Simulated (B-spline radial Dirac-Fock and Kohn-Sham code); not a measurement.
Dipole and non-dipole photoemission parameters of Am 6s

System: neutral americium, configuration [Rn] 5f7 7s2; threshold 54.53 eV (orbital energy of the model). Calculated with a radial B-spline solver, using Dirac-Hartree-Slater photoionisation with a Latter tail; cross sections with all multipoles, angular parameters from the dipole term and its interference with E2.

Input of the calculation (task.json; shells as n, l, electrons):

```json
{"items": [{
  "Z": 95,
  "q": 0,
  "cfg": [[1, 0, 2], [2, 0, 2], [2, 1, 6], [3, 0, 2], [3, 1, 6], [3, 2, 10], [4, 0, 2], [4, 1, 6], [4, 2, 10], [4, 3, 14], [5, 0, 2], [5, 1, 6], [5, 2, 10], [5, 3, 7], [6, 0, 2], [6, 1, 6], [7, 0, 2]],
  "A": 243,
  "rrms": 5.9048,
  "do": "xps",
  "hv": [66.8, 67.8, 80.4, 81.8, 151.0, 167.0, 206.0, 300, 600, 601.0, 800, 856.0, 863.0, 960.0, 1253.6, 1320.0, 1410.0, 1760.0, 2180.0, 3110.0, 3950.0, 3970.0, 4440.0, 5414.7, 6000, 6290.0, 8047.8, 10500.0, 11700.0, 12000],
  "edges": {"K": 124982.0, "L1": 23808.0, "L2": 22952.0, "L3": 18510.0, "M1": 6133.0, "M2": 5739.0, "M3": 4698.0, "M4": 4096.0, "M5": 3890.0, "N1": 1620.0, "N2": 1438.0, "N3": 1165.0, "N4": 880.0, "N5": 829.0, "N6": 461.0, "N7": 446.0, "O1": 365.0, "O2": 298.0, "O3": 219.0, "O4": 116.0, "O5": 106.0}
}]}
```

Run with: `python xray2_run.py task.json out`

For linearly polarised light dσ/dΩ = σ/(4π) [1 + β P₂(cos θ) + (δ + γ cos²θ) sin θ cos φ], with θ from the polarisation vector and φ the angle between the beam and the projection of the electron momentum on the plane normal to the polarisation.

```
hν (eV)  σ (kb)       β       γ
   66.8     211  -0.361   0.223
   67.8       ?       ?       ?
   80.4     122  -0.751   0.099
   81.8     116  -0.773   0.085
    151    42.5  -0.221  -0.079
    167    38.2  -0.024  -0.050
    206    30.5   0.331   0.032
    300    20.1   0.777   0.188
    600    8.67   1.283   0.464
    601    8.65   1.283   0.464
    800    5.87   1.405   0.551
    856    5.33   1.429   0.568
    863    5.27   1.432   0.570
    960    4.53   1.466   0.593
 1253.6    3.06   1.540   0.631
   1320    2.83   1.553   0.635
   1410    2.56   1.568   0.639
   1760    1.83   1.615   0.640
   2180    1.31   1.654   0.619
   3110   0.732   1.705   0.528
   3950   0.491   1.733   0.432
   3970   0.487   1.733   0.429
   4440   0.404   1.745   0.376
 5414.7   0.288   1.764   0.272
   6000   0.241   1.773   0.214
   6290   0.222   1.777   0.186
 8047.8   0.143   1.796   0.043
  10500  0.0881   1.812  -0.095
  11700  0.0720   1.818  -0.140
  12000  0.0687   1.820  -0.149
```

Q: Give the values at 67.8 eV.

A: σ = 200 kb, β = -0.398, γ = 0.216.
